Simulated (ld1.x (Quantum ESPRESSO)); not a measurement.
# Ho: TM pseudisation with PBE, fully relativistic reference atom.

ld1.x (Quantum ESPRESSO) 7.5 input, shortened:

```
&input
   title='Ho', zed=67., rel=2, dft='PBE', iswitch=3,
   config='[Xe] 4f10.5 5d0.5 6s2 6p0', rel_dist='average'
 /
 &inputp
   pseudotype=2, tm=.true., lloc=-1, rcloc=1.20,
   nlcc=.false.
 /
4
5S  1  0   2.00   0.00  1.25  1.25  0.0
5P  2  1   6.00   0.00  1.85  1.85  0.0
5D  3  2   0.50   0.00  3.00  3.00  0.0
4F  4  3  10.50   0.00  1.35  1.35  0.0
 &test
   configts(1)='4f10.5 5s2 5p6 5d0.5 6s2 6p0'
 /
```

Open shells are filled in proportion to 2j + 1 (rel_dist='average').

Occupied shells without a wave of their own: 6s. They enter only through the test configuration that unscreens the potential.

All-electron outer shells of the reference configuration (PBE, scalar-relativistic, ld1.x):

```tsv
shell	level (eV)	outermost node (bohr)	outermost maximum (bohr)
4p	-306.59	0.27	0.51
4d	-162.65	0.25	0.52
5s	-52.44	0.61	1.13
5p	-27.56	0.66	1.29
4f	-6.18	–	0.52
6s	-4.11	1.53	3.35
5d	-1.64	0.74	1.98
6p	-1.27	1.87	4.57
```

Problem. Does the generator finish with these settings?

Solution. No. ld1.x (Quantum ESPRESSO) 7.5 stopped with "run_pseudo: Errors in PS-KS equation": the pseudo-atom solver did not find the valence states with the expected number of nodes, which is the usual sign of a ghost state. Before that it printed "Warning: n=2, l=0 expected 1 nodes, found 2".

The calculation behind this lasted 1.4 s of wall time on one thread (processor not recorded).
